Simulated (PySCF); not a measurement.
A geometry optimisation on PF2Br, `FP(F)Br`.

Method: PBE0-D3(BJ)/def2-SVP geometry optimisation, gas phase (PySCF 2.14.0). Start geometry: GFN2-xTB. A driver script takes a list of jobs; this job's settings line and coordinates (Å) are shown.

Command:
```bash
OMP_NUM_THREADS=1 python probes_run.py task.json out
```

Input:
```
{"job": {"xc": "PBE0", "basis": "def2-SVP", "d3": "d3bj", "grid": 1, "kind": "geom"}, "charge": 0, "multiplicity": 1}
F     -0.826279     1.168594    -0.202954
P     -0.163981    -0.002868     0.672715
F     -0.826873    -1.164104    -0.216184
Br     1.827367     0.003151    -0.276431
```

Output:
```
step   0  E = -3114.07519000  max force = 0.014726
step   1  E = -3114.07437532  max force = 0.032646
step   2  E = -3114.07598155  max force = 0.015468
step   3  E = -3114.07640797  max force = 0.000900
step   4  E = -3114.07641084  max force = 0.000460
step   5  E = -3114.07641399  max force = 0.000246
optimisation converged
```

Energies in Eh; «max force» is the largest Cartesian gradient component in Eh/bohr.

At which steps does the energy rise by more than 1e-5 Eh?

At step 1 (+0.81 mEh).

Summary of the converged run: final energy -3114.07641 Eh after 5 steps; dipole 1.15 D.

Estimate the wall time. Hardware: one thread of an Intel Xeon Platinum 8488C, shared host with 192 logical CPUs at a one-minute load of 103. And the peak memory of the process?

About 14 s, with 0.37 GiB resident at the peak, the Python interpreter and its libraries included.
Labels such as C1 count atoms from 1, the log's own numbers from 0.
